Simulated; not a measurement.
All-electron atom: At XII in [Xe] 4f14 5d6.

Calculated with a radial shooting solver on a logarithmic mesh with Libxc functionals: Dirac Kohn-Sham, PBE, spin-unpolarised, spherical densities, finite nucleus; open shells fill j = l - 1/2 first; Fermi nuclear charge, rms radius 5.5391 fm.

Energy parts (hartree):
| part | energy |
|---|---|
| total | -22884.5744 |
| kinetic | 26985.4501 |
| electron-nucleus | -57699.8549 |
| Hartree | 8238.8057 |
| exchange-correlation | -408.9753 |

Orbitals (lengths in bohr, moments of r in powers of bohr; <r^-3> diverges for s and p1/2; r(max) is where P^2 peaks):
orbital,occ.,eigenvalue (hartree),<r^2>,r(max),<r^-3>,<1/r>
1s1/2,2,-3522.701,0.0003254,0.009301,-,107.1
2s1/2,2,-643.6610,0.004856,0.05456,-,26.67
2p1/2,2,-619.5851,0.003395,0.03964,-,26.64
2p3/2,4,-524.0427,0.004571,0.04771,26570,20.80
3s1/2,2,-162.1131,0.03141,0.1536,-,9.768
3p1/2,2,-151.1336,0.02843,0.1428,-,9.682
3p3/2,4,-129.5889,0.03469,0.1589,6372,8.151
3d3/2,4,-111.5993,0.02631,0.1231,1124,8.053
3d5/2,6,-107.0669,0.02800,0.1274,902.0,7.720
4s1/2,2,-43.26841,0.1488,0.3439,-,4.166
4p1/2,2,-38.43390,0.1500,0.3407,-,4.058
4p3/2,4,-33.04344,0.1798,0.3731,1605,3.530
4d3/2,4,-25.17688,0.1839,0.3629,260.0,3.341
4d5/2,6,-24.16956,0.1938,0.3725,203.7,3.225
4f5/2,6,-13.91343,0.2012,0.3248,46.96,2.918
4f7/2,8,-13.67227,0.2067,0.3291,44.36,2.875
5s1/2,2,-13.25533,0.6700,0.7318,-,1.807
5p1/2,2,-11.48193,0.7386,0.7593,-,1.701
5p3/2,4,-10.29823,0.8745,0.8284,354.3,1.521
5d3/2,4,-7.64876,1.115,0.9112,47.67,1.323
5d5/2,2,-7.46573,1.167,0.9334,37.41,1.287
6s1/2,0,-5.84015,2.558,1.481,-,0.8877
6p1/2,0,-5.20236,2.913,1.580,-,0.8292
6p3/2,0,-4.86115,3.311,1.698,105.0,0.7676

The highest occupied level is 5d5/2 at -203.15 eV. Summed over all electrons, <r^2> = 19.75 bohr^2, which gives a Langevin (diamagnetic) susceptibility term of -15.6 x 10^-6 cm^3/mol. The density falls to 0.001 e/bohr^3 at r = 2.27 bohr. The electron density at the nucleus is 3.503e+06 e/bohr^3. For comparison, the ionisation energy in NIST's Atomic Spectra Database is 212 eV (theoretical). In exact Kohn-Sham theory the highest level is minus the ionisation energy, but local and semilocal functionals leave it too shallow, through self-interaction and a potential that decays too fast; potentials with the right tail come closer.

Beside tabulated values, note that spin-unpolarised runs miss the spin-polarisation part of the exchange energy of open shells.

Timing: the calculation behind this took 0.22 s on one thread (processor not recorded).
